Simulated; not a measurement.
Polarisability of the protactinium ion Pa2+, [Rn] 5f2 6d1, at imaginary frequency. Method: scalar-relativistic Kohn-Sham, LB94 model potential, spin-polarised, spherical densities, finite nucleus; open shells are filled with parallel spins first (spin-orbit coupling, left out, can overturn this in heavy ions); Fermi nuclear charge, rms radius 5.6995 fm; computed with a radial shooting solver on a logarithmic mesh with Libxc functionals. Response by self-consistent Sternheimer equations with the Hartree and adiabatic LDA kernel, the relativistic mass of each level held fixed and spin-orbit coupling left out.

w (hartree),alpha1(iw) (bohr^3)
0.00266,19.75
0.0143,19.68
0.0360,19.32
0.0697,18.42
0.118,16.97
0.186,15.12
0.280,13.10
0.413,11.02
0.605,8.824
0.892,6.536
1.35,4.337
2.12,2.521
3.59,1.247
6.94,0.4707
17.5,0.1079

Static values: alpha1 = 19.75 bohr^3 (2.927 angstrom^3; uncoupled 31.56). C6 = 153.7, triple-dipole C9 = 1881 atomic units. One-pole (London) frequency 4 C6 / (3 alpha1^2) = 0.525 hartree, against 0.721 for minus the highest occupied eigenvalue.

The calculation behind this took 2.4 s on one thread (processor not recorded).
